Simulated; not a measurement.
`[GaH2][GaH2]` + dimethylamine → `C[N](C)[GaH2]` + `[GaH3]` at 600 K and 1 bar (cleavage of the Ga–Ga bond).

Calculated with an electronic-structure code (gas phase, PBE0-D4/def2-TZVP geometries, no zero-point term in ΔE). CCSD(T)/CBS adds triple-zeta CCSD(T) − MP2 to the extrapolated MP2 energy (def2 sets, frozen cores). For Ga outer-core shells are correlated without core-valence functions, which leaves a few kJ/mol of doubt a bond. Scalar relativity is left out up to krypton.

| species | CCSD(T)/CBS energy (Eh) | H − E (kJ/mol) | S (J/(mol·K)) |
| --- | --- | --- | --- |
| `[GaH2][GaH2]` | -3850.24627 | 111.6 | 358.9 |
| `CNC` | -135.00321 | 284.6 | 333.5 |
| `C[N](C)[GaH2]` | -2059.55128 | 310.9 | 414.6 |
| `[GaH3]` | -1925.70545 | 74.9 | 253.2 |

H − E and S are ideal-gas, rigid-rotor, harmonic terms from PBE0-D4/def2-TZVP. 1 Eh = 2625.50 kJ/mol, R = 8.31446 J/(mol·K).

Task: By hand: ΔE, ΔH, ΔS and ΔG.

Result: ΔE = (-2059.55128) + (-1925.70545) − (-3850.24627) − (-135.00321) = -0.00725 Eh = -19.0 kJ/mol. Δ(H − E) = 310.9 + 74.9 − 111.6 − 284.6 = -10.4, so ΔH = -29.4 kJ/mol. ΔS = 414.6 + 253.2 − 358.9 − 333.5 = -24.6 J/(mol·K). ΔG = -29.4 − 600 × (-24.6)/1000 = -14.6 kJ/mol.

Task: By hand: the equilibrium constant, and the temperature at which ΔG would vanish if ΔH and ΔS stayed fixed.

Result: log₁₀ K = −ΔG/(RT ln 10) = 1.3. ΔG = 0 at ΔH/ΔS = 1195 K.

TΔS isn't small against ΔH here. A doubt of 5 kJ/mol in ΔE shifts log₁₀ K by 0.4 here. These are equilibria of isolated gas molecules and say nothing of rates. Largest T1 diagnostic: 0.015 (customary marks: 0.02 for closed shells, 0.045 for open ones).

Wall-clock times of runs on species here (4 to 12 atoms): PBE0-D4/def2-TZVP relaxation (4 runs), 2.3 to 25 s each; PBE0-D4/def2-TZVP vibrational analysis (4 runs), 14 s to 2.8 min each. They ran on 2 to 4 threads of Arm Neoverse V1 or Arm Neoverse V2 (where recorded). Some hosts were shared, and the program was a development build.
